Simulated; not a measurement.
Computed with an electronic-structure code on PBE0-D4/def2-TZVP structures; ΔE is electronic, products minus reactants. CCSD(T)/CBS is the MP2 limit (def2-TZVPP, def2-QZVPP) plus CCSD(T) − MP2 in def2-TZVPP, frozen cores. DFT in def2-TZVPP. For Br, Mg outer-core shells are correlated without core-valence functions, which leaves a few kJ/mol of doubt a bond. Scalar relativity is left out up to krypton. One conformer a species, not always the lowest.

Consider the redistribution: `C[O][Mg][S]C` + `Cl[SiH2]Br` → `C[S][Mg][Br]` + `CO[SiH2]Cl`.

`C[O][Mg][S]C`:

```xyz
11

C    -0.570   -0.206    2.977
O    -0.011   -0.224    1.719
Mg    0.718   -0.252    0.121
S     1.653   -0.284   -1.961
C     0.301    0.303   -3.041
H     0.126   -0.587    3.737
H    -0.855    0.812    3.281
H    -1.477   -0.825    3.028
H    -0.562   -0.363   -3.012
H     0.690    0.310   -4.059
H    -0.012    1.316   -2.790
```

`Cl[SiH2]Br`:

Cartesian coordinates in Å:
```
Cl 1.801 0.819 -0.059
Si -0.042 -0.031 0.151
Br -0.990 -0.312 -1.821
H -0.889 0.878 0.949
H 0.121 -1.355 0.781
```

`C[S][Mg][Br]`:

```xyz
7

C     0.533    0.030   -1.151
S     0.780   -1.080    0.281
Mg   -0.667   -0.264    1.836
Br   -2.155    0.587    3.417
H     0.781    1.064   -0.913
H     1.213   -0.312   -1.931
H    -0.484   -0.025   -1.538
```

`CO[SiH2]Cl`:

```xyz
9

C     0.247   -1.044   -0.871
O     0.018    0.343   -0.734
Si   -0.132    1.112    0.690
Cl   -1.763    0.419    1.735
H     0.466   -1.248   -1.920
H    -0.639   -1.616   -0.578
H     1.097   -1.372   -0.264
H    -0.339    2.539    0.383
H     1.044    0.867    1.559
```

```
        level  ΔE (kcal/mol)
      ωB97M-V          -25.8
      r2SCAN0          -26.5
    CAM-B3LYP          -25.9
MP2/CBS(def2)          -23.5
```

What does CCSD(T)/CBS give? (An estimate is asked.)

The calculation gave: -24.4 kcal/mol. The listed levels differ from it by -1.4, -2.1, -1.5, 0.9 kcal/mol.

Largest T1 diagnostic among the species: 0.010.

In def2-TZVPP, CCSD(T) changes the Hartree–Fock value by +5.3 kcal/mol (the triples alone add +0.4 kcal/mol) and MP2 changes it by +6.2 kcal/mol. From PBE to PBE0 (25 % exact exchange), in def2-TZVPP and without D4, ΔE moves by −1.9 kcal/mol.

CCSD(T)/CBS has its own doubt, a few kJ/mol and more with outer-core shells, so smaller differences from it don't rank the levels.

Wall-clock times of runs on species here (5 to 11 atoms): PBE0-D4/def2-TZVPP single point (4 runs), 1.7 to 5.5 s each; B97M-V/def2-TZVPP single point (4 runs), 4.1 to 11 s each; wB97M-V/def2-TZVPP single point (4 runs), 5 to 10 s each; PBE0-D4/def2-TZVP relaxation (4 runs), 13 to 55 s each; CCSD(T)/def2-TZVPP single point (4 runs), 11 to 88 s each; PBE0-D4/def2-TZVP vibrational analysis (4 runs), 38 s to 2 min each. They ran on 2 to 4 threads of Arm Neoverse V1 or Intel Xeon 6975P-C (where recorded). Some hosts were shared, so the times are rough. The program was a development build.
